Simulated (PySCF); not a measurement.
Stepwise substitution at one centre (In SiH3-N(CH3)2). Isolated molecules, 0 K electronic values unless said otherwise. One relaxed conformer stands for each flexible species; it need not be the lowest. Strings in code marks are SMILES.

The HOMO from two functionals at the same geometries (B3LYP-D3(BJ)/def2-SVP), both in PySCF: PBE-D3(BJ)/def2-TZVP and B3LYP-D3(BJ)/def2-TZVP. B3LYP has the VWN-RPA correlation part, as in Gaussian. 

| species | PBE-D3(BJ)/def2-TZVP (eV) |
|---|---|
| 0 of 3 SiH3 replaced by N(CH3)2 (`[SiH3][In]([SiH3])[SiH3]`) | -6.08 |
| 1 of 3 SiH3 replaced by N(CH3)2 (`C[N](C)[In]([SiH3])[SiH3]` (C–N–In–Si torsion 1°)) | -4.87 |
| 2 of 3 SiH3 replaced by N(CH3)2 (`C[N](C)[In]([SiH3])[N](C)C` (C–N–In–Si torsion 13°, Si–In–N–C torsion -166°)) | -4.37 |
| 3 of 3 SiH3 replaced by N(CH3)2 (`C[N]([In]([N](C)C)[N](C)C)C`) | -4.41 |

What does B3LYP-D3(BJ)/def2-TZVP give for each?


- 0 of 3 SiH3 replaced by N(CH3)2 (`[SiH3][In]([SiH3])[SiH3]`): -6.82
- 1 of 3 SiH3 replaced by N(CH3)2 (`C[N](C)[In]([SiH3])[SiH3]` (C–N–In–Si torsion 1°)): -5.79
- 2 of 3 SiH3 replaced by N(CH3)2 (`C[N](C)[In]([SiH3])[N](C)C` (C–N–In–Si torsion 13°, Si–In–N–C torsion -166°)): -5.36
- 3 of 3 SiH3 replaced by N(CH3)2 (`C[N]([In]([N](C)C)[N](C)C)C`): -5.46
Over these rows, drawn at random from the members with no instability flagged (it was tested for open shells, ions and some series alone), PBE minus B3LYP-D3(BJ): mean +0.92 eV, from +0.74 eV to +1.05 eV.
